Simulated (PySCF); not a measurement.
**[V(NCS)6]4- by CASSCF and spin-orbit coupling**

[V(NCS)6]4- holds V(II), d3, at total charge -4. The structure is a PBE0-D3(BJ)/def2-SVP, IEF-PCM water geometry optimised for multiplicity 4; coordination octahedral, point group C1, metal–donor distances 2.11 Å.

```
19

V     0.0000    0.0000    0.0000
N     2.1125    0.0026   -0.0030
C     3.2901    0.0007   -0.0255
S     4.9263   -0.0008   -0.0586
N    -2.1127    0.0007   -0.0011
C    -3.2904   -0.0112    0.0017
S    -4.9267   -0.0294    0.0069
N     0.0056    2.1131    0.0007
C     0.0242    3.2906   -0.0104
S     0.0519    4.9271   -0.0249
N     0.0037   -2.1122    0.0021
C     0.0102   -3.2899   -0.0149
S     0.0206   -4.9264   -0.0385
N    -0.0008    0.0032    2.1135
C    -0.0052    0.0090    3.2912
S    -0.0122    0.0176    4.9277
N     0.0011    0.0046   -2.1108
C     0.0007    0.0130   -3.2885
S    -0.0007    0.0267   -4.9251
```

Method (PySCF 2.14, density fitting): CASSCF(3,5) with orbitals averaged over all microstates of the shell, strongly contracted NEVPT2 on the averaged canonical orbitals; basis x2c-TZVPall on the metal, x2c-SVPall elsewhere; spin-free X2C; IEF-PCM water; spin-orbit coupling by state interaction with the mean-field operator over all roots.

## Spin-free states

```
2S+1  deg.  cubic parent  free-ion term  CASSCF / cm⁻¹  NEVPT2 / cm⁻¹    f(ED)          occupations
   4     1     4A2g 1.00        4F 1.00              0              0        –  1.0 1.0 1.0 0.0 0.0
   2     2      2Eg 1.00        2G 0.63          14728          13198        –  1.0 1.0 1.0 0.0 0.0
   2     3     2T1g 1.00        2G 0.42          15540          13971        –  1.0 1.0 1.0 0.0 0.0
   4     1     4T2g 1.00        4F 1.00          14706          18688  3.3e-07  0.5 0.8 0.7 1.0 0.0
   4     1     4T2g 1.00        4F 1.00          14717          18702  9.9e-07  0.6 0.7 0.8 0.3 0.7
   4     1     4T2g 1.00        4F 1.00          14720          18704  4.2e-07  0.9 0.5 0.6 0.2 0.8
   2     1     2T2g 1.00        2D 0.47          21796          19877        –  0.9 0.9 0.9 0.1 0.1
   2     1     2T2g 1.00        2D 0.47          21802          19886        –  0.9 0.9 0.9 0.1 0.1
   2     1     2T2g 1.00        2D 0.47          21800          19886        –  0.9 0.9 0.9 0.1 0.1
   4     1     4T1g 1.00        4F 0.64          22683          26188  2.0e-08  0.6 0.4 0.8 0.8 0.4
   4     1     4T1g 1.00        4F 0.64          22689          26200  1.9e-07  0.5 0.7 0.6 0.7 0.5
   4     1     4T1g 1.00        4F 0.64          22701          26213  2.0e-07  0.7 0.7 0.4 0.3 0.9
   2     1     2A1g 1.00        2G 1.00          27016          29268        –  0.7 0.7 0.7 0.5 0.5
   2     1     2T1g 1.00        2H 0.51          30422          32316        –  0.5 0.8 0.7 0.8 0.2
   2     2     2T1g 0.97        2H 0.51          30431          32338        –  0.8 0.6 0.7 0.2 0.8
```

Only the lowest 15 spin-free levels are listed. Energies are counted from the ground state at NEVPT2 level. Weights follow the labels. f(ED) is the electric-dipole oscillator strength from the ground state at the fixed geometry, without vibronic coupling; occupations, where given, run over the ligand-field orbitals from the lowest.

## Magnetism

The ground multiplet follows a spin Hamiltonian with S = 3/2, g = 1.982, 1.982, 1.982, D = 0 (spin-orbit part alone); the lowest levels hold 100 % of the spin-free ground state. μeff is 3.86 μB at 300 K and 3.84 μB at 10 K; the spin-only value is 3.88 μB.

```csv
T / K,χT / cm³ K mol⁻¹,μeff / μB
2,1.842,3.84
5,1.842,3.84
10,1.843,3.84
20,1.844,3.84
30,1.844,3.84
50,1.846,3.84
75,1.848,3.84
100,1.850,3.85
150,1.854,3.85
200,1.858,3.85
250,1.862,3.86
300,1.865,3.86
```

Powder magnetisation at 2 K: 0.80 μB at 0.5 T, 1.47 μB at 1 T, 2.30 μB at 2 T, 2.67 μB at 3 T, 2.90 μB at 5 T, 2.96 μB at 7 T.

Spin-orbit levels:

```tsv
E / cm⁻¹	deg.	make-up	g (S′ = 1/2)
0.0	4	1.00 4A2g	–
13190.0	2	1.00 2Eg	1.56 1.74 1.88
13190.1	2	1.00 2Eg	1.54 1.69 1.93
13947.3	2	1.00 2T1g	1.06 1.38 3.85
13949.5	2	1.00 2T1g	0.87 1.16 3.92
14008.3	2	1.00 2T1g	0.60 0.64 0.69
18633.6	2	0.41 4T2g + 0.30 4T2g + 0.29 4T2g	2.69 3.05 3.12
18663.0	2	0.68 4T2g + 0.17 4T2g + 0.14 4T2g	0.14 0.23 5.01
18671.5	2	0.47 4T2g + 0.46 4T2g + 0.06 4T2g	1.92 3.03 3.43
18739.9	2	0.53 4T2g + 0.32 4T2g + 0.15 4T2g	1.18 2.80 5.18
18742.7	2	0.42 4T2g + 0.32 4T2g + 0.26 4T2g	–
18747.7	2	0.52 4T2g + 0.48 4T2g	–
19858.2	2	0.70 2T2g + 0.15 2T2g + 0.14 2T2g	–
19864.7	2	0.50 2T2g + 0.49 2T2g	–
19957.6	2	0.35 2T2g + 0.35 2T2g + 0.29 2T2g	–
26149.7	2	0.60 4T1g + 0.38 4T1g	–
26155.4	2	0.54 4T1g + 0.32 4T1g + 0.13 4T1g	–
26162.7	2	0.49 4T1g + 0.49 4T1g	–
26238.4	2	0.47 4T1g + 0.43 4T1g + 0.10 4T1g	–
26249.6	2	0.66 4T1g + 0.24 4T1g + 0.10 4T1g	–
26283.1	2	0.41 4T1g + 0.32 4T1g + 0.26 4T1g	–
29281.4	2	1.00 2A1g	–
32244.8	2	0.58 2T1g + 0.42 2T1g	–
32370.6	2	0.57 2T1g + 0.42 2T1g	–
```

Only the lowest levels are listed: 50 of 120 states.

NEVPT2 lifts 4T2g-like from 14706 to 18688 cm⁻¹; on the d shell alone it tends to overshoot states that fill the eg-type orbitals. The geometry optimisation stopped short of its thresholds.

The job took 2.4 min on one thread of Arm Neoverse V1 (shared host), with 324 basis functions and a peak of 1.2 GiB, launched as `OMP_NUM_THREADS=1 python lf_run.py task.json out`.
